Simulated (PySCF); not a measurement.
Match the calculated data to a structure.

All candidates are C4H12OSi2.

* NMR, other nuclei: isotropic shieldings of nuclei other than C and H, by class: 349 (1 O), 382 (1 Si), 395 (1 Si) ppm [GIAO PBE0/pcSseg-1]
* Triplet: lowest triplet excitation (Tamm–Dancoff): 4.26 eV [TDA PBE0/def2-SVPD]
* 1H NMR: chemical shifts (computed TMS as zero) by class: 6.13 (1 H), 5.44 (1 H), 5.32 (1 H), 4.88 (3 H), 4.09 (2 H), 3.74 (2 H), 2.02 (2 H) ppm [GIAO PBE0/pcSseg-1]
* UV, strongest line: among the 8 lowest singlet transitions: S2 at 6.64 eV (187 nm, f = 0.161) [TDDFT PBE0/def2-SVPD]
* Rotational structure: rotational constants A, B, C: 2.398, 0.991, 0.779 GHz [GFN2-xTB]
* 13C NMR: chemical shifts (computed TMS as zero) by class: 143.0 (1 C), 121.1 (1 C), 53.1 (1 C), 19.4 (1 C) ppm [GIAO PBE0/pcSseg-1]

Electronic properties: PySCF, gas phase, density fitting. Levels stand in brackets. One conformer (not necessarily the lowest) at the GFN2-xTB geometry, without solvent, vibrations or thermal averaging. NMR classes are plain means over equivalent atoms (diastereotopic ones count apart unless rotation or inversion swaps them), as if these changed places fast.

Question: Which candidate is it?
A. `O=C(C[SiH3])CC[SiH3]`
B. `C=CC[SiH2]CO[SiH3]`
C. `C=CCC[SiH2][SiH2]O`
D. `CCO/C([SiH3])=C/[SiH3]`
E. `[SiH3]O[SiH2]C1CCC1`

Answer: B. It is `C=CC[SiH2]CO[SiH3]`. Numbering: `[CH2:1]=[CH:2][CH2:3][SiH2:4][CH2:5][O:6][SiH3:7]`. Its formula, C4H12OSi2, gives 1 degree of unsaturation: 0 rings and 1 π bond in the structure found. 4 carbons fall into 4 classes; from least to most shielded: alkene CH carbon [C2] (143.0 ppm), terminal =CH2 carbon [C1] (121.1 ppm), sp3 carbon bound to oxygen [C5] (53.1 ppm), sp3 carbon bound to silicon [C3] (19.4 ppm). Hydrogen classes from least to most shielded: 1 H on an alkene CH carbon, C2 (6.13 ppm), 1 H on a terminal =CH2 carbon, C1 (5.44 ppm), 1 H on a terminal =CH2 carbon, C1 (5.32 ppm), 3 H on an oxygen-bound silicon, Si7 (4.88 ppm), 2 H on an SiH2 silicon, Si4 (4.09 ppm), 2 H on an sp3 carbon bound to oxygen, C5 (3.74 ppm), 2 H on an sp3 carbon bound to silicon, C3 (2.02 ppm). The other shieldings belong to: 349 ppm, silyl ether oxygen [O6]; 382 ppm, oxygen-bound silicon [Si7]; 395 ppm, SiH2 silicon [Si4]. The optimised geometry has point group C1 and is an asymmetric top.

The others, at the same levels:
- `[SiH3]O[SiH2]C1CCC1` fails: it has 3 carbon classes against 4; its computed 13C shifts are 21.4 (2 C), 21.0 (1 C), 20.2 (1 C) ppm, 1H shifts are 5.12 (3 H), 5.06 (2 H), 2.46 (2 H), 2.17 (1 H), 2.04 (1 H), 2.00 (1 H), 1.80 (2 H) ppm and lowest triplet excitation (Tamm–Dancoff) is 6.37 eV (against 4.26 eV).
- `C=CCC[SiH2][SiH2]O` fails: its computed 13C shifts are 151.7 (1 C), 119.4 (1 C), 37.8 (1 C), 14.7 (1 C) ppm, 1H shifts are 6.25 (1 H), 5.61 (2 H), 5.36 (1 H), 5.19 (1 H), 3.89 (2 H), 2.35 (2 H), 0.96 (2 H), 0.38 (1 H) ppm and rotational constant A is 3.060 GHz (against 2.398 GHz).
- `CCO/C([SiH3])=C/[SiH3]` fails: its computed 13C shifts are 179.6 (1 C), 96.1 (1 C), 64.4 (1 C), 17.1 (1 C) ppm, 1H shifts are 4.96 (1 H), 4.23 (3 H), 4.22 (3 H), 3.73 (2 H), 1.44 (3 H) ppm and lowest triplet excitation (Tamm–Dancoff) is 3.86 eV (against 4.26 eV).
- `O=C(C[SiH3])CC[SiH3]` fails: its computed 13C shifts are 221.1 (1 C), 41.2 (1 C), 32.5 (1 C), 7.3 (1 C) ppm, 1H shifts are 4.13 (3 H), 4.01 (3 H), 2.62 (2 H), 2.33 (2 H), 0.74 (2 H) ppm and lowest triplet excitation (Tamm–Dancoff) is 4.00 eV (against 4.26 eV).

Each candidate is one conformer, not necessarily the lowest. Dipoles, sizes and rotational constants follow the conformer. The torsions of the flexible species, by atom-mapped SMILES:
- `[CH2:1]=[CH:2][CH2:3][SiH2:4][CH2:5][O:6][SiH3:7]`: C1–C2–C3–Si4 -100°, C2–C3–Si4–C5 61°, C3–Si4–C5–O6 61°, Si4–C5–O6–Si7 179°
- `[SiH3:1][O:2][SiH2:3][CH:4]1[CH2:5][CH2:6][CH2:7]1`: Si1–O2–Si3–C4 -4°, O2–Si3–C4–C5 171°
- `[CH3:1][CH2:2][O:3]/[C:4]([SiH3:5])=[CH:6]/[SiH3:7]`: C1–C2–O3–C4 180°, C2–O3–C4–Si5 180°
- `[O:1]=[C:2]([CH2:3][SiH3:4])[CH2:5][CH2:6][SiH3:7]`: O1–C2–C3–Si4 87°, O1–C2–C5–C6 -29°, C2–C5–C6–Si7 45°

The conformers of `C=CCC[SiH2][SiH2]O` aren't listed.

Timing: 10 timed runs behind this (inputs of 19 atoms) needed 30 s to 2.1 min of wall time each (median 62 s), on one thread of various Arm Neoverse processors. For example: PBE0/pcSseg-1 NMR shielding (5 runs), 30 to 72 s each; TDDFT PBE0/def2-SVPD (4 runs), 54 s to 1.9 min each. This isn't a like-for-like benchmark. The hosts were shared with other jobs.
